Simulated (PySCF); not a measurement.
H6InN, neutral, multiplicity 1. Atoms are numbered in the order given.

```xyz
8

In     0.0000     0.0000     0.3946
H      1.4948     0.8630     0.5826
H     -1.4948     0.8630     0.5826
H      0.0000    -1.7260     0.5826
N      0.0000     0.0000    -2.0002
H     -0.8200    -0.4734    -2.3605
H      0.8200    -0.4734    -2.3605
H      0.0000     0.9469    -2.3605
```
Charge 0, spin multiplicity 1.

Geometry optimised at PBE0-D3(BJ)/def2-TZVP. The def2 effective core potentials stand for the cores of In; spin–orbit coupling is left out.

Computed with PBE/def2-TZVPD (PySCF).

Mulliken values depend strongly on the basis, most of all with diffuse functions as here. ESP charges are fitted to the potential on shells at 1.4 to 2.0 van der Waals radii. Atomic charges (e):

```csv
atom,ESP fit,Mulliken
In1,0.53,0.51
H2,-0.25,-0.21
H3,-0.25,-0.21
H4,-0.25,-0.21
N5,-0.53,-0.65
H6,0.26,0.26
H7,0.26,0.26
H8,0.25,0.26
```
